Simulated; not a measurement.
Reactions of CH7BSSi, SMILES `C[SiH2]BS`.

Calculated with an electronic-structure code (gas phase, PBE0-D4/def2-TZVP geometries, no zero-point term in ΔE). CCSD(T)/CBS adds triple-zeta CCSD(T) − MP2 to the extrapolated MP2 energy (def2 sets, frozen cores). This one scheme is used for every species, atoms too. Functionals use def2-TZVPP. Open shells (•) are unrestricted, without spin–orbit coupling. Spin–orbit coupling would lower the free atoms: a little for B, C, S, Si. Bonds to Se are less sure, by a few kJ/mol each and by 10 to 20 or more in all where they break to atoms, as the def2 sets lack core-valence functions. Scalar relativity is left out up to krypton. Each species was taken in one conformer, which may not be the lowest.

```csv
reaction,CCSD(T)/CBS(def2) (kJ/mol)
`C[SiH2]BS` + H₂Se → `SB[SiH2][SeH]` + CH₄,-74
`C[SiH2]BS` → `CBS` + `[SiH2]`,218
`C[SiH2]BS` + `C[Se][AlH2]` → `C[Se][AlH][BH]S` + `C[SiH3]`,2
`C[SiH2]BS` + `[AlH2][SH]` → `[AlH2][S]BS` + `C[SiH3]`,-70
`C[SiH2]BS` → B• + C• + 7 H• + S• + Si•,3713
`C[SiH2]BS` + `CB([SiH3])S` → `[SiH3][SiH2]BS` + `CB(C)S`,-30
`C[SiH2]BS` + `N[SiH](O)O` → `C[SiH2]N[SiH](O)O` + `BS`,?
`C[SiH2]BS` + `C#CBO` → `C#CB[SiH2]C` + `OBS`,?
`C[SiH2]BS` + NH₃ → `C[SiH2]BN` + H₂S,?
`C[SiH2]BS` + silanol → `[SiH3]O[SiH2]BS` + CH₄,-117
```

Question: Fill in the missing values. (An estimate is asked.)

Answer: the program gave: `C[SiH2]BS` + `N[SiH](O)O` → `C[SiH2]N[SiH](O)O` + `BS`: -71.4 kJ/mol; `C[SiH2]BS` + `C#CBO` → `C#CB[SiH2]C` + `OBS`: +26.5 kJ/mol; `C[SiH2]BS` + NH₃ → `C[SiH2]BN` + H₂S: -35.6 kJ/mol.

Largest T1 diagnostic: 0.016, for `[SiH3][SiH2]BS`.

Wall times of runs on species here (3 to 15 atoms): PBE0-D4/def2-TZVPP single point (25 runs), 0.25 to 13 s each on 2 to 4 threads, plus one NVIDIA H100 GPU for one of the runs; PBE0-D4/def2-TZVP vibrational analysis (21 runs), 0.9 s to 3.4 min each on 2 to 4 threads. They ran on various AMD EPYC, Arm Neoverse and Intel Xeon processors (where recorded). Some hosts and some GPUs were shared, and the program was a development build.
